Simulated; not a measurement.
Consider the substitution at a C–N bond: `C/N=C\F` + `[CH3][SnH]([OH])[OH]` → `C[O][SnH]([CH3])[OH]` + `N=CF`.

Isolated molecules relaxed with PBE0-D4/def2-TZVP; ΔE leaves out vibrations. CCSD(T)/CBS adds triple-zeta CCSD(T) − MP2 to the extrapolated MP2 energy (def2 sets, frozen cores). This one scheme is used for every species. Functionals use def2-TZVPP. B3LYP here is the variant with VWN-RPA as its local correlation; programs differ in this. def2 core potentials past Kr. For Sn outer-core shells are correlated without core-valence functions, which leaves a few kJ/mol of doubt a bond. One conformer a species, not always the lowest.

```json
{"level": "PBE-D4", "ΔE (kJ/mol)": "45.3", "difference from CCSD(T)/CBS": "1.8"}
{"level": "r2SCAN-D4", "ΔE (kJ/mol)": "44.7", "difference from CCSD(T)/CBS": "1.2"}
{"level": "PBE0-D4", "ΔE (kJ/mol)": "43.9", "difference from CCSD(T)/CBS": "0.4"}
{"level": "ωB97X-V", "ΔE (kJ/mol)": "41.3", "difference from CCSD(T)/CBS": "-2.2"}
{"level": "B2PLYP", "ΔE (kJ/mol)": "44.1", "difference from CCSD(T)/CBS": "0.6"}
{"level": "PBE", "ΔE (kJ/mol)": "46.3", "difference from CCSD(T)/CBS": "2.8"}
{"level": "r2SCAN", "ΔE (kJ/mol)": "45.2", "difference from CCSD(T)/CBS": "1.7"}
{"level": "B3LYP", "ΔE (kJ/mol)": "43.1", "difference from CCSD(T)/CBS": "-0.4"}
{"level": "HF/def2-TZVPP", "ΔE (kJ/mol)": "35.5", "difference from CCSD(T)/CBS": "-8.0"}
{"level": "MP2/def2-TZVPP", "ΔE (kJ/mol)": "46.7", "difference from CCSD(T)/CBS": "3.2"}
{"level": "SCS-MP2/def2-TZVPP", "ΔE (kJ/mol)": "44.0", "difference from CCSD(T)/CBS": "0.5"}
{"level": "CCSD/def2-TZVPP", "ΔE (kJ/mol)": "41.6", "difference from CCSD(T)/CBS": "-1.9"}
{"level": "HF/def2-QZVPP", "ΔE (kJ/mol)": "34.8", "difference from CCSD(T)/CBS": "-8.7"}
{"level": "SCS-MP2/def2-QZVPP", "ΔE (kJ/mol)": "44.5", "difference from CCSD(T)/CBS": "1.0"}
{"level": "MP2/CBS(def2)", "ΔE (kJ/mol)": "47.7", "difference from CCSD(T)/CBS": "4.2"}
{"level": "CCSD/CBS(def2)", "ΔE (kJ/mol)": "42.6", "difference from CCSD(T)/CBS": "-0.9"}
{"level": "CCSD(T)/CBS", "ΔE (kJ/mol)": "43.5", "difference from CCSD(T)/CBS": "0"}
```

Largest T1 diagnostic among the species: 0.013.

In def2-TZVPP, CCSD(T) changes the Hartree–Fock value by +7.0 kJ/mol (the triples alone add +0.9 kJ/mol) and MP2 changes it by +11.2 kJ/mol.

CCSD(T)/CBS has its own doubt, a few kJ/mol and more with outer-core shells, so smaller differences from it don't rank the levels.

Wall-clock times of runs on species here (5 to 13 atoms): PBE-D4/def2-TZVPP single point (4 runs), 0.8 to 39 s each on 2 to 4 threads, plus one NVIDIA H100 GPU for one of the runs; wB97X-V/def2-TZVPP single point (4 runs), 2.4 to 28 s each on 2 to 4 threads, plus one NVIDIA H100 GPU for one of the runs; CCSD(T)/def2-TZVPP single point (4 runs), 5.5 s to 2.4 min each on 2 to 4 threads, plus one NVIDIA H100 GPU for one of the runs; CCSD(T)/def2-QZVPP single point, 5.7 min on 2 threads. They ran on various AMD EPYC and Arm Neoverse processors (where recorded). Some hosts and some GPUs were shared, so the times are rough. The program was a development build.
